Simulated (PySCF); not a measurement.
A geometry optimisation on `C[Te][Te]C`.

Computed with PBE0-D3(BJ)/def2-SVP geometry optimisation, gas phase, def2 core potentials past Kr (PySCF 2.14.0). Start geometry: GFN2-xTB. The input is one job of a driver script: a line of settings, then coordinates in Å.

Input:
```
{"job": {"xc": "PBE0", "basis": "def2-SVP", "d3": "d3bj", "grid": 1, "maxiter": 30, "shake": 0.01, "kind": "geom"}, "charge": 0, "multiplicity": 1}
C      2.190080     0.017020     0.116970
Te     0.900230    -1.705370    -0.141520
Te    -1.262490    -0.675700     1.114560
C     -2.097130     0.225300    -0.642930
H      3.142570    -0.202740    -0.297640
H      1.758390     0.893550    -0.427790
H      2.273390     0.290510     1.161670
H     -2.265160    -0.519000    -1.412190
H     -1.500580     1.019580    -1.002950
H     -3.088860     0.635910    -0.342080
```

Output:
```
step   0  E = -615.74160181  max force = 0.032608
step   1  E = -615.74503786  max force = 0.004472
step   2  E = -615.74526255  max force = 0.001119
step   3  E = -615.74528340  max force = 0.000371
step   4  E = -615.74528836  max force = 0.000153
optimisation converged
```

Energies in Eh; «max force» is the largest Cartesian gradient component in Eh/bohr.

Q: Give the first gradient maximum in eV/Å.

A: With 1 Eh/bohr = 51.422 eV/Å, 1.677 eV/Å.

In short: final energy -615.74529 Eh after 4 steps; dipole 1.54 D.

Q: Where do the atoms end?

A: 0.047 Å rms from the input after alignment:
```
atom  x, y, z in Å
C1     2.2101    0.1039    0.0701
Te2    0.9835   -1.6756   -0.0325
Te3   -1.2356   -0.6837    1.1413
C4    -2.1688    0.1646   -0.6165
H5     3.1886   -0.1568   -0.3577
H6     1.7481    0.9066   -0.5166
H7     2.3261    0.4049    1.1177
H8    -2.2935   -0.6171   -1.3749
H9    -1.5567    0.9879   -1.0022
H10   -3.1519    0.5438   -0.3024
```

Hardware: an Arm Neoverse N1 with one thread, no GPU, shared host with 64 logical CPUs at a one-minute load of 56. Cost: 53 s of wall time, 0.45 GiB resident at most.
Labels such as C1 count atoms from 1, the log's own numbers from 0.
